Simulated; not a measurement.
Species: Rf3+. Configuration: [Rn] 5f13 6d1 7s1 (not the ground configuration).

Method: Dirac Kohn-Sham, PBE, spin-unpolarised, spherical densities, finite nucleus; open shells are shared between the two j in proportion to 2j + 1; Fermi nuclear charge, rms radius 5.95 fm (estimated from 0.836 A^(1/3) + 0.57 fm); computed with a radial shooting solver on a logarithmic mesh with Libxc functionals.

Energy parts (eV):
total: -1053369.91
kinetic: 1397395.54
electron-nucleus: -2815831.00
Hartree: 381512.81
exchange-correlation: -16447.26

Orbitals (lengths in bohr, moments of r in powers of bohr; r(max) is where P^2 peaks; r(90%) holds 90 % of the orbital's charge):
| orbital | occ. | eigenvalue (eV) | r(max) | r(90%) |
|---|---|---|---|---|
| 1s1/2 | 2 | -157156.1 | 0.006357 | 0.0212 |
| 2s1/2 | 2 | -30860.34 | 0.03978 | 0.0741 |
| 2p1/2 | 2 | -29950.91 | 0.02712 | 0.0632 |
| 2p3/2 | 4 | -22759.42 | 0.03777 | 0.0792 |
| 3s1/2 | 2 | -8109.816 | 0.1133 | 0.180 |
| 3p1/2 | 2 | -7678.241 | 0.1039 | 0.172 |
| 3p3/2 | 4 | -5969.236 | 0.1247 | 0.202 |
| 3d3/2 | 4 | -5292.225 | 0.09487 | 0.179 |
| 3d5/2 | 6 | -4974.766 | 0.1002 | 0.187 |
| 4s1/2 | 2 | -2235.215 | 0.2510 | 0.374 |
| 4p1/2 | 2 | -2030.377 | 0.2457 | 0.374 |
| 4p3/2 | 4 | -1558.327 | 0.2845 | 0.429 |
| 4d3/2 | 4 | -1236.767 | 0.2708 | 0.429 |
| 4d5/2 | 6 | -1155.084 | 0.2813 | 0.444 |
| 4f5/2 | 6 | -731.5329 | 0.2329 | 0.432 |
| 4f7/2 | 8 | -708.3210 | 0.2374 | 0.440 |
| 5s1/2 | 2 | -555.8644 | 0.5065 | 0.741 |
| 5p1/2 | 2 | -468.7432 | 0.5145 | 0.765 |
| 5p3/2 | 4 | -342.0972 | 0.5903 | 0.882 |
| 5d3/2 | 4 | -214.7391 | 0.6192 | 0.972 |
| 5d5/2 | 6 | -196.1715 | 0.6422 | 1.01 |
| 5f5/2 | 5.57143 | -52.8665 | 0.7311 | 1.40 |
| 5f7/2 | 7.42857 | -49.7466 | 0.7462 | 1.44 |
| 6s1/2 | 2 | -109.4752 | 1.043 | 1.60 |
| 6p1/2 | 2 | -81.7390 | 1.116 | 1.77 |
| 6p3/2 | 4 | -59.8461 | 1.320 | 2.12 |
| 6d3/2 | 0.4 | -29.5753 | 1.677 | 2.96 |
| 6d5/2 | 0.6 | -27.8963 | 1.764 | 3.10 |
| 7s1/2 | 1 | -28.9814 | 2.424 | 3.75 |

The highest occupied level is 6d5/2 at -27.896 eV. The density falls to 0.001 e/bohr^3 at r = 3.88 bohr. Summed over all electrons, <r^2> = 53.44 bohr^2, which gives a Langevin (diamagnetic) susceptibility term of -42.3 x 10^-6 cm^3/mol.

Cost: the calculation behind this took 0.2 s of wall time on one thread (processor not recorded).
